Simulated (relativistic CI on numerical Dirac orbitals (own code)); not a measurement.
Computed by Dirac-Coulomb-Breit CI, KLI orbitals optimised for each configuration, model QED, unscaled Slater integrals (own radial code, finite nucleus).

CI space (outside the closed core [Ne]): 3s²3p⁶3d⁹, 3s²3p⁵3d¹⁰, 3s3p⁶3d¹⁰, 3s²3p⁶3d⁸4s, 3s²3p⁶3d⁸4p, 3s²3p⁴3d¹⁰4s, 3s²3p⁶3d⁸4d, 3s²3p⁵3d⁹4s, 3s²3p⁶3d⁸4f, 3s²3p⁴3d¹⁰4p, 3s²3p⁴3d¹⁰4d, 3s²3p⁵3d⁹4p, 3s²3p⁶3d⁷4s², 3s3p⁵3d¹⁰4s, 3s²3p⁶3d⁷4s4p, 3s²3p⁵3d⁹4d, 3s3p⁵3d¹⁰4p, 3s²3p⁶3d⁸5s, 3s²3p⁶3d⁷4s4d, 3s²3p⁵3d⁹4f, 3s²3p⁶3d⁷4p², 3s3p⁶3d⁹4s, 3s²3p⁵3d⁸4s², 3s3p⁵3d¹⁰4d, 3s²3p⁶3d⁸5p, 3s²3p⁶3d⁷4p4d, 3p⁶3d¹⁰4s, 3s²3p⁶3d⁸5d, 3s²3p⁵3d⁸4s4p, 3s3p⁶3d⁹4p, 3s²3p⁶3d⁸5f, 3s²3p⁶3d⁸5g, 3s²3p⁶3d⁷4d², 3p⁶3d¹⁰4p, 3s²3p⁵3d⁸4s4d, 3s²3p⁵3d⁸4p². Levels of other configurations are missing.

At this charge energies of transitions that change n are usually good to better than 1 %, and those within a shell (Δn = 0) to a few per cent.

Outline of the computed level scheme of Cf LXXII. Lowest level of each configuration: 3s²3p⁶3d⁹ ²D5/2 at 0.00 eV; 3s²3p⁵3d¹⁰ ²P°3/2 at 819.84 eV; 3s3p⁶3d¹⁰ ²S1/2 at 2504.48 eV; 3s²3p⁶3d⁸4s ⁴F9/2 at 3146.96 eV; 3s²3p⁶3d⁸4p ⁴D°7/2 at 3307.17 eV.

Some strong electric-dipole decays among the lowest 45 levels: 3s²3p⁶3d⁸4p ²D°3/2 → 3s²3p⁶3d⁹ ²D3/2 (5.9e+13 s⁻¹); 3s3p⁶3d¹⁰ ²S1/2 → 3s²3p⁵3d¹⁰ ²P°3/2 (5.7e+13 s⁻¹); 3s²3p⁵3d¹⁰ ²P°1/2 → 3s²3p⁶3d⁹ ²D3/2 (5.5e+13 s⁻¹); 3s²3p⁶3d⁸4p ²P°3/2 → 3s²3p⁶3d⁹ ²D5/2 (4.7e+13 s⁻¹); 3s²3p⁶3d⁸4p ²D°5/2 → 3s²3p⁶3d⁹ ²D5/2 (3.7e+13 s⁻¹); 3s²3p⁶3d⁸4p ²F°7/2 → 3s²3p⁶3d⁹ ²D5/2 (3.7e+13 s⁻¹); 3s²3p⁶3d⁸4p ²D°5/2 → 3s²3p⁶3d⁹ ²D5/2 (3.3e+13 s⁻¹); 3s²3p⁶3d⁸4p ⁴D°3/2 → 3s²3p⁶3d⁹ ²D5/2 (3.2e+13 s⁻¹).

LS names give the leading component of a level, which can be under half, so a name can repeat, a term be missing and a line seem to break the LS rules.

The run behind this needed 3.6 s on one thread (processor not recorded).
